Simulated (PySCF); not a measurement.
HBCl (SMILES [BH]Cl), doublet, at a GFN2-xTB geometry.

Input for PySCF:
```python
from pyscf import gto, scf, dft

mol = gto.M(
    atom='''
B    -1.11910595    0.43366543    0.05067460
Cl    0.44881581   -0.11025720   -0.01488399
H    -2.03433907   -0.29395469   -0.00034516
''',
    basis='def2-sv(p)',
    spin=1,
    verbose=4,
)

mf = dft.UKS(mol)
mf.xc = 'b3lyp'
mf.kernel()
mf.analyze()
```

Give the nuclear repulsion energy at the level B3LYP/def2-SV(P) run with PySCF.

32.9557 Eh

Estimate the HOMO energy that B3LYP/def2-SV(P) returns for this input.

-5.57 eV

Predict the dipole moment from B3LYP/def2-SV(P).

0.71 D

What total energy does B3LYP/def2-SV(P) give?

-485.4426 Eh

Give the number of basis functions at the level B3LYP/def2-SV(P).

34

Predict the <S^2> from B3LYP/def2-SV(P).

0.752

These values belong to the state on which the SCF converged, which isn't shown to be the lowest.
